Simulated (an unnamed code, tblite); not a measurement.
Removing and adding an electron: trans-PdMe(PMe3)2F (C7H21FP2Pd). Charge 0, multiplicity 1. Geometry: PBE-D4/def2-SVP. The unnamed code, gas phase; energy differences of separate SCF runs; the oxidised species was run as a doublet alone; the reduced species was run as a doublet alone.

```xyz
32

Pd   -0.1338    0.1195   -0.1346
C    -0.9818    1.1788   -1.6592
H    -1.2689    2.2029   -1.3385
H    -1.8904    0.6864   -2.0645
H    -0.2432    1.2727   -2.4874
P     0.9879    1.8709    0.8228
C     0.9483    3.6038    0.2020
C     0.5093    1.9748    2.5934
C     2.7670    1.4203    0.9068
H     1.5934    4.2700    0.8098
H    -0.0933    3.9799    0.2297
H     1.2902    3.6220   -0.8516
H    -0.5330    2.3377    2.6828
H     0.5587    0.9279    2.9547
H     1.1880    2.6287    3.1778
H     2.7664    0.3806    1.2917
H     3.2075    1.4287   -0.1090
H     3.3437    2.0924    1.5740
F     0.7733   -0.9585    1.4059
P    -0.9567   -1.9404   -0.7012
C     0.4743   -3.0577   -0.9875
C    -1.7598   -2.6764    0.7775
C    -2.1118   -2.2620   -2.0986
H     0.1755   -4.1245   -1.0375
H     1.1464   -2.8765   -0.1250
H     0.9989   -2.7693   -1.9191
H    -1.0470   -2.4743    1.6024
H    -2.7128   -2.1537    0.9885
H    -1.9429   -3.7638    0.6630
H    -3.0504   -1.6969   -1.9346
H    -1.6561   -1.9025   -3.0422
H    -2.3471   -3.3415   -2.1921
```

In the def2 sets Pd takes a core potential; there is no spin–orbit coupling. The xTB rows come from tblite. HOMO above LUMO, or a gap near zero within one spin, warns that the state may not be the lowest or that an electron is smeared out.

(1) Estimate orbital energies and vertical ionisation energies and electron affinities at: GFN1-xTB; GFN2-xTB; PBE-D4/def2-SVP; PBE0-D4/def2-SVP.

## Answers

(1) 
```csv
level,−HOMO (eV),vertical IE (eV),−LUMO (eV),vertical EA (eV),HOMO–LUMO gap (eV),IE − EA (eV),remarks
GFN1-xTB,10.28,12.92,7.03,4.57,3.26,8.35,–
GFN2-xTB,8.76,11.43,5.43,3.05,3.32,8.38,–
PBE-D4/def2-SVP,4.46,–,0.85,-1.33,3.62,–,"HOMO above zero (-1 doublet), gap within one spin near zero (-1 doublet)"
PBE0-D4/def2-SVP,6.04,7.71,-0.08,-1.41,6.12,9.11,HOMO above zero (-1 doublet)
```

Run but left out: PBE-D4/def2-SVP (charge +1 doublet: an occupied level 0.00 eV above an empty one).   A HOMO above zero means that the electron is unbound at that level or that self-interaction error raises the level; the energy of removing that electron tells which. Raw xTB energy differences between charge states are shifted by several eV; the methods need an empirical correction for them. Sets without diffuse functions give affinities that are too small. A negative affinity means that the extra electron isn't bound; its size then hangs on the basis.

Wall times with 32 atoms in the input: PBE-D4/def2-SVP single point in the unnamed code (2 runs), 6 to 26 s each on 6 threads; PBE0-D4/def2-SVP single point in the unnamed code (3 runs), 11 to 44 s each on 6 threads. They ran on Intel Xeon at 2.7 GHz. The hosts were shared, and the unnamed code was a development build.
